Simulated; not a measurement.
Reactions of `F[Si](F)(Cl)[SiH2]Cl`.

Gas-phase electronic energies from the program, PBE0-D4/def2-TZVP geometries. CCSD(T)/CBS is the MP2 limit (def2-TZVPP, def2-QZVPP) plus CCSD(T) − MP2 in def2-TZVPP, frozen cores. This one scheme is used for every species. DFT in def2-TZVPP. One conformer a species, not always the lowest.

| reaction | CCSD(T)/CBS(def2) (kcal/mol) |
| --- | --- |
| `F[Si](F)(Cl)[SiH2]Cl` + `CCO` → `CCO[SiH2]Cl` + `F[SiH](F)Cl` | -29.6 |
| `F[Si](F)(Cl)[SiH2]Cl` + `O[SiH2]S` → `O[SiH2]S[SiH2]Cl` + `F[SiH](F)Cl` | -20.2 |
| `F[Si](F)(Cl)[SiH2]Cl` + CH₃SH → `CS[Si](F)(F)Cl` + `[SiH3]Cl` | -17.7 |
| `F[Si](F)(Cl)[SiH2]Cl` + `[SiH3]N[SiH2]Cl` → `[SiH3]N([SiH2]Cl)[SiH2]Cl` + `F[SiH](F)Cl` | -18.8 |
| `F[Si](F)(Cl)[SiH2]Cl` + `N[SiH3]` → `N[SiH2][SiH2]Cl` + `F[SiH](F)Cl` | -2.9 |
| `F[Si](F)(Cl)[SiH2]Cl` + `S[SiH2]Cl` → `F[Si](F)(Cl)S[SiH2]Cl` + `[SiH3]Cl` | ? |
| `F[Si](F)(Cl)[SiH2]Cl` + `N[SiH](O)O` → `O[SiH](O)N[SiH2]Cl` + `F[SiH](F)Cl` | ? |

Q: Fill in the missing values. (Estimate.)

A: the program gave: `F[Si](F)(Cl)[SiH2]Cl` + `S[SiH2]Cl` → `F[Si](F)(Cl)S[SiH2]Cl` + `[SiH3]Cl`: -17.4 kcal/mol; `F[Si](F)(Cl)[SiH2]Cl` + `N[SiH](O)O` → `O[SiH](O)N[SiH2]Cl` + `F[SiH](F)Cl`: -21.3 kcal/mol.

Largest T1 diagnostic: 0.011, for `F[Si](F)(Cl)[SiH2]Cl`.

Wall times of runs on species here: PBE0-D4/def2-TZVP vibrational analysis (13 runs), 7.5 s to 5.1 min each. They ran on 2 to 4 threads of various AMD EPYC, Arm Neoverse and Intel Xeon processors (where recorded). Some shared hosts; development build.
